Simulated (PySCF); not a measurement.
Isomers of C2H4OS. All species are isolated molecules in the gas phase. One relaxed conformer stands for each flexible species; it need not be the lowest. Strings in code marks are SMILES.

Level of theory: PBE-D3(BJ)/def2-TZVP // r2SCAN-D4/def2-TZVP in PySCF. Delta-SCF ions had no search for a lower state. Excitations are Tamm–Dancoff values on a coarser integration grid. The basis has no diffuse functions, so Rydberg states are missing or too high.

```csv
species,vertical ionisation energy (Delta-SCF) (eV),brightest of the four lowest singlets (TDA) (eV),LUMO (eV)
"`O/C=C/S` (H–O–C–C torsion -180°, C–C–S–H torsion 0°)",7.83,___,-0.49
`C1OCS1`,8.65,–,-1.50
`COC=S` (C–O–C–S torsion 0°),9.06,5.90,___
`C(C)(=S)O` (S–C–O–H torsion 0°),8.99,6.14,-2.39
```

Some entries are withheld; supply them.


- `O/C=C/S` (H–O–C–C torsion -180°, C–C–S–H torsion 0°), brightest of the four lowest singlets (TDA) (eV): 5.77
- `COC=S` (C–O–C–S torsion 0°), LUMO (eV): -2.40
